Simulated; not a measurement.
The numbers below are computed, except where a source is named.
Species: Sb4+. Configuration: [Kr] 4d10 5s1.

Code: a radial shooting solver on a logarithmic mesh with Libxc functionals. Model: non-relativistic Kohn-Sham, PBE, spin-polarised, spherical densities, point nucleus; open shells are filled with parallel spins first (spin-orbit coupling, left out, can overturn this in heavy ions); relativity is left out, which matters for an element this heavy.

Energy parts (eV):
| part | energy |
|---|---|
| total | -171759.596 |
| kinetic | 171696.317 |
| electron-nucleus | -406170.569 |
| Hartree | 67191.921 |
| exchange-correlation | -4477.264 |

Orbitals (lengths in bohr, moments of r in powers of bohr; r(max) is where P^2 peaks):
orbital  occ.  eigenvalue (eV)      <r^4>     <r^2>   <1/r>   r(max)
1s up       1        -29213.94  3.577e-06  0.001189   50.47  0.01975
1s down     1        -29213.89  3.577e-06  0.001189   50.47  0.01975
2s up       1        -4377.786  0.0006414   0.01944   11.55   0.1093
2s down     1        -4377.762  0.0006414   0.01944   11.55   0.1093
2p up       3        -4104.471  0.0004192   0.01463   11.56  0.08549
2p down     3        -4104.443  0.0004192   0.01463   11.56  0.08549
3s up       1        -889.9893    0.02764    0.1350   4.182   0.3127
3s down     1        -889.9422    0.02764    0.1350   4.182   0.3127
3p up       3        -776.5286    0.02675    0.1298   4.105   0.2992
3p down     3        -776.4813    0.02675    0.1298   4.105   0.2992
3d up       5        -565.9610    0.02237    0.1105   3.967   0.2449
3d down     5        -565.9203    0.02236    0.1105   3.967   0.2449
4s up       1        -180.0895     0.8552    0.7602   1.678   0.7495
4s down     1        -179.9614     0.8511    0.7590   1.678   0.7495
4p up       3        -141.6584      1.108    0.8502   1.572   0.7738
4p down     3        -141.5000      1.099    0.8476   1.573   0.7738
4d up       5         -77.2221      2.422     1.187   1.315   0.8415
4d down     5         -76.9190      2.360     1.175   1.320   0.8408
5s up       1         -48.5420      29.40     4.531  0.6428    1.836
5s down     0         -47.2792      28.87     4.494  0.6456    1.833

The highest occupied level is 5s up at -48.542 eV. Summed over all electrons, <r^2> = 25.24 bohr^2, which gives a Langevin (diamagnetic) susceptibility term of -20 x 10^-6 cm^3/mol. Spin moment in Bohr magnetons: 1. Virial ratio -V/T = 2.00037. The density falls to 0.001 e/bohr^3 at r = 3.18 bohr. The spin density at the nucleus is 27.18 e/bohr^3 (1s 0.10, 2s 0.04, 3s 0.00, 4s -0.11, 5s 27.15). The electron density at the nucleus is 9.345e+04 e/bohr^3.

Timing: the run behind this needed 0.21 s of wall time on one thread (processor not recorded).
